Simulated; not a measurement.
Trend from V4+ to Db4+: ionisation energy by Delta-SCF between NIST ground configurations, and size. Calculated with a radial shooting solver on a logarithmic mesh with Libxc functionals: scalar-relativistic Kohn-Sham, PBEsol, spin-unpolarised, spherical densities, finite nucleus; Fermi nuclear charge, rms radius of each element as measured or else 0.836 A^(1/3) + 0.57 fm.

| species | configuration | IE (eV) | NIST (eV) | kind | -e(HOMO) (eV) | outermost | <r> outermost (bohr) |
|---|---|---|---|---|---|---|---|
| V4+ | [Ar] 3d1 | 65.187 | 65.282 | exp. | 55.144 (3d) | 3d | 1.08 |
| Nb4+ | [Kr] 4d1 | 50.249 | 50.573 | exp. | 43.377 (4d) | 4d | 1.60 |
| Ta4+ | [Xe] 4f14 5d1 | 47.539 | 48.27 | semi-emp. | 41.139 (5d) | 5d | 1.73 |
| Db4+ | [Rn] 5f14 6d1 | 43.787 | 43 | theory | 38.106 (6d) | 6d | 1.95 |

Reference values: NIST Atomic Spectra Database (exp. = measured, semi-emp. = semi-empirical, theory = theoretical value adopted there). Spin polarisation and multiplet splitting are left out, so open shells lie too high by an amount that depends on their filling. Spin-orbit splitting is averaged out at the scalar-relativistic level.

Beside tabulated values, note that spin-unpolarised runs miss the spin-polarisation part of the exchange energy of open shells, and scalar-relativistic runs lack spin-orbit coupling.

Timing: 8 timed runs behind this needed 0.06 to 0.21 s of wall time each (median 0.12 s), on one thread (processor not recorded).
